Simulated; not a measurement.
Reactions of AlBrClH₂N (`[NH2][Al]([Cl])[Br]`).

Computed with an electronic-structure code on PBE0-D4/def2-TZVP structures; ΔE is electronic, products minus reactants. CCSD(T)/CBS is the MP2 limit (def2-TZVPP, def2-QZVPP) plus CCSD(T) − MP2 in def2-TZVPP, frozen cores. This one scheme is used for every species. DFT in def2-TZVPP. For Br, Ga, Ti outer-core shells are correlated without core-valence functions, which leaves a few kJ/mol of doubt a bond. Scalar relativity is left out up to krypton. Each species was taken in one conformer, which may not be the lowest. Close contacts that the SMILES don't draw, and that count in the energies: Cl···B 2.09 Å in `BC(C)(C)Cl`.

```
                                                                                         reaction  CCSD(T)/CBS(def2) (eV)
    `[NH2][Al]([Cl])[Br]` + `[NH2][Ga]([Br])[Br]` → `[NH2][Al]([NH2])[Cl]` + `[Br][Ga]([Br])[Br]`                       ?
      `[NH2][Al]([Cl])[Br]` + `C[NH][Al]([F])[Cl]` → `[NH2][Al]([Cl])[Cl]` + `C[NH][Al]([F])[Br]`                    0.00
      `[NH2][Al]([Cl])[Br]` + `C[S][Al]([CH3])[F]` → `[CH3][Al]([NH2])[Br]` + `C[S][Al]([F])[Cl]`                    0.00
          `[NH2][Al]([Cl])[Br]` + `C[CH2][GaH][NH2]` → `C[CH2][Al]([Cl])[Br]` + `[NH2][GaH][NH2]`                    0.45
                                       `[NH2][Al]([Cl])[Br]` + CH₄ → `[CH3][Al]([NH2])[Cl]` + HBr                       ?
                `[NH2][Al]([Cl])[Br]` + `F[SiH2]O[SiH3]` → `[F][Al]([Cl])[Br]` + `N[SiH2]O[SiH3]`                       ?
`[NH2][Al]([Cl])[Br]` + `[F][Ti]([F])([F])[Br]` → `[Cl][Al]([Br])[Br]` + `[NH2][Ti]([F])([F])[F]`                    0.11
                        `[NH2][Al]([Cl])[Br]` + `BC(C)(C)F` → `[NH2][Al]([F])[Br]` + `BC(C)(C)Cl`                   -0.67
               `[NH2][Al]([Cl])[Br]` + `CO[Si](F)(S)Cl` → `[SH][Al]([Cl])[Br]` + `CO[Si](N)(F)Cl`                   -0.32
```

Q: Fill in the missing values. (An estimate is asked.)

A: The calculation gave: `[NH2][Al]([Cl])[Br]` + `[NH2][Ga]([Br])[Br]` → `[NH2][Al]([NH2])[Cl]` + `[Br][Ga]([Br])[Br]`: +0.01 eV; `[NH2][Al]([Cl])[Br]` + CH₄ → `[CH3][Al]([NH2])[Cl]` + HBr: +1.68 eV; `[NH2][Al]([Cl])[Br]` + `F[SiH2]O[SiH3]` → `[F][Al]([Cl])[Br]` + `N[SiH2]O[SiH3]`: +0.09 eV.

Largest T1 diagnostic: 0.024, for `[NH2][Ti]([F])([F])[F]`.

Wall-clock times of runs on species here (2 to 13 atoms): PBE0-D4/def2-TZVPP single point (28 runs), 0.25 to 15 s each on 2 to 4 threads, plus one NVIDIA H100 GPU for one of the runs; MP2/def2-QZVPP single point (24 runs), 3.2 to 51 s each on 2 to 4 threads, plus one NVIDIA H100 GPU for one of the runs; PBE0-D4/def2-TZVP relaxation (28 runs), 0.85 s to 4.9 min each on 2 to 4 threads, plus one NVIDIA H100 GPU for one of the runs; PBE0-D4/def2-TZVP vibrational analysis (26 runs), 1.7 s to 5.9 min each on 2 to 4 threads. They ran on various AMD EPYC and Arm Neoverse processors (where recorded). Some hosts and some GPUs were shared, and the program was a development build.
